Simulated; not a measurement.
Method: scalar-relativistic Kohn-Sham, exchange-only LDA, spin-polarised, spherical densities, finite nucleus; open shells are filled with parallel spins first (spin-orbit coupling, left out, can overturn this in heavy ions); Fermi nuclear charge, rms radius of each element as measured or else 0.836 A^(1/3) + 0.57 fm; computed with a radial shooting solver on a logarithmic mesh with Libxc functionals. Response by self-consistent Sternheimer equations with the Hartree and adiabatic exchange-only LDA kernel, the relativistic mass of each level held fixed and spin-orbit coupling left out. For heavy and open-shell atoms this level of theory can miss by tens of per cent. Rank Tb2+, Pr, U+, Ra, Ho+, Rb, Rh3+, Al (NIST ground configurations) by static dipole polarisability, largest first.

Answer. Rb 327.9, Ra 244.3, Pr 218.9, U+ 81.46, Al 81.14, Ho+ 65.78, Tb2+ 11.25, Rh3+ 5.003 bohr^3.

Timing: 8 timed runs behind this took 0.99 to 4.4 s of wall time each (median 3.1 s), on one thread (processor not recorded).
